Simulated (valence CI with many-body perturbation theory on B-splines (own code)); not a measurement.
Results of a calculation; reference values are marked as such.
Ra47+: what the settings do

Method: relativistic CI+MBPT: five valence electrons over a frozen Dirac-Fock core [Kr], a basis of 6 s, 6 p, 5 d, 5 f, 1 g functions for each j, with the one-electron correlation potential Σ1 (screened to all orders), the two-electron term Σ2, the three-electron term Σ3, Breit, model QED; selected single and double excitations, second order for the rest, scaled by the run's own slope (own B-spline code, finite nucleus).

No measured spectrum was set against this ion. As an estimate, large intervals hold to a few tenths of a per cent, small ones and those within an open d or f shell to about a per cent. Only levels of the ground parity were solved; by the run's estimate the other parity begins above the list, which can be wrong where configurations are misplaced.

The reference run has the lowest level (4d3/2^4 4d5/2) J=5/2 and an ionisation energy of 2545.37 eV. Its largest variational space holds 9999 state functions.

Levels are named by their leading jj configuration (3d3/2^4 stands for four electrons in 3d with j = 3/2), which in mixed levels can hold well under half, so a name can repeat and another be missing. Letters in brackets count levels of one name in rising energy.

Changed runs:
A. factor on the speed of light 1 → 100; QED terms on → off
B. scale of Σ2 1 → 0.5
C. logarithmic knot step 0.27 → 0.2; core polarisation of operators on → off
D. correlating orbitals by l 3 3 3 3 1 → 0 0 0 0 0 (bad on purpose)

Excitation energies of the reference run in cm⁻¹, and shifts in cm⁻¹:

| Level | Reference | B | C | D |
| --- | --- | --- | --- | --- |
| (4d3/2^3 4d5/2^2) J=5/2 [a] | 310784 | -1065 | +0.8 | -847 |
| (4d3/2^3 4d5/2^2) J=7/2 [a] | 357361 | +130 | +1.0 | +24 |
| (4d3/2^3 4d5/2^2) J=3/2 [a] | 363869 | -624 | +1.0 | +162 |
| (4d3/2^3 4d5/2^2) J=11/2 | 367287 | +1119 | +1.0 | -115 |
| (4d3/2^3 4d5/2^2) J=9/2 | 386187 | +1032 | +1.2 | +453 |
| (4d3/2^3 4d5/2^2) J=5/2 [b] | 400513 | +485 | +1.1 | +890 |
| (4d3/2^3 4d5/2^2) J=1/2 | 415624 | +109 | +1.4 | +1093 |
| (4d3/2^3 4d5/2^2) J=7/2 [b] | 416995 | +1167 | +1.2 | +999 |
| (4d3/2^3 4d5/2^2) J=3/2 [b] | 487685 | -475 | +1.2 | +2131 |
| (4d3/2^2 4d5/2^3) J=5/2 [a] | 663365 | -1828 | +1.7 | -844 |
| (4d3/2^2 4d5/2^3) J=7/2 [a] | 699539 | -542 | +1.9 | -238 |
| (4d3/2^2 4d5/2^3) J=11/2 | 705582 | +430 | +1.8 | -461 |
| Ionisation energy (eV) | 2545.37 | -1.84 | +0.0022 | -0.20 |

Run A ends with another lowest level, (4d3/2^2 4d5/2^3) J=5/2, and an ionisation energy of 2566.66 eV.

Timing: 5 timed runs behind this took 49 s to 1.8 min of wall time each (median 1.7 min), on one thread of Arm Neoverse N1. The hosts were shared, so the times are rough.
